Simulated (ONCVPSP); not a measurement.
**Ag: ONCV pseudisation with PBE, scalar-relativistic reference atom.**

Ag, optimised norm-conserving Vanderbilt (ONCV), made with ONCVPSP 4.0.1 (PBE, scalar-relativistic). Core [Ar] 3d10, reference 4s2 4p6 4d10 5s1. Waves: 4s+5s: rc 1.25 bohr, ncon 4, nbas 8, qcut 9 1/bohr, 2 projectors; 4p: rc 1.25 bohr, ncon 4, nbas 7, qcut 11.8 1/bohr, 3 projectors, debl 2.6 Ha; 4d: rc 0.40 bohr, ncon 4, nbas 8, qcut 22.4 1/bohr, 2 projectors, debl 4 Ha. Local part: polynomial inside 0.35 bohr (lpopt 5, dvloc0 4 Ha). Core correction: Teter function fitted to the true core (icmod 2), fcfact 0.7.

All-electron outer shells of the reference configuration (PBE, scalar-relativistic, ld1.x):

```
shell  level (eV)  outermost node (bohr)  outermost maximum (bohr)
   3d     -358.48                      –                      0.27
   4s      -95.05                   0.44                      0.82
   4p      -58.57                   0.44                      0.87
   4d       -7.44                   0.43                      1.04
   5s       -4.40                   1.11                      2.49
```

(1) Does this generation succeed?

Results:

(1) No. ONCVPSP 4.0.1 stopped with "oncvpsp: lschvkbb ERROR 3 2 100": the bound-state solver with the separable projectors failed. The 4d radius of 0.40 bohr lies inside the outermost node of the all-electron wave at 0.43 bohr.

The ONCVPSP run behind this lasted 2.8 s of wall time on one thread (processor not recorded).
